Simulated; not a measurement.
Molecule: LuF2, charge 1, multiplicity 1. SMILES: [F][Lu+][F]
Coordinates optimised at B3LYP-D3(BJ)/def2-TZVP:
```
Lu
F 1 1.8875
F 1 1.8875 2 110.27
```
Charge +1, spin multiplicity 1.

Property: vertical electron affinity (to the doublet state of charge +0; a negative value means that the extra electron is unbound and the number depends on the basis; each state is the SCF solution reached for its spin), in eV. Valence correlation only, unless marked. Open shells are spin-unrestricted. No spin-orbit coupling. The frozen core is the preceding noble-gas configuration, with the filled d and f shells of earlier blocks. In def2 rows, elements after Kr have scalar-relativistic effective core potentials. 

```csv
level,program,vertical electron affinity (eV)
SVWN5/def2-TZVP,unnamed code,(withheld)
PBE/def2-TZVP,unnamed code,6.97
r2SCAN/def2-TZVP,unnamed code,(withheld)
B3LYP/def2-TZVP,unnamed code,7.13
PBE0/def2-TZVP,unnamed code,6.97
BHLYP/def2-TZVP,unnamed code,(withheld)
CAM-B3LYP/def2-TZVP,unnamed code,7.13
wB97M-V/def2-TZVP,unnamed code,6.85
wB97X-V/def2-TZVP,unnamed code,6.82
wB97X/def2-TZVP,unnamed code,6.71
B2PLYP/def2-TZVP,unnamed code,6.83
```

Complete the blanks.


- SVWN5/def2-TZVP, vertical electron affinity (eV): 7.20
- r2SCAN/def2-TZVP, vertical electron affinity (eV): 6.96
- BHLYP/def2-TZVP, vertical electron affinity (eV): 7.01
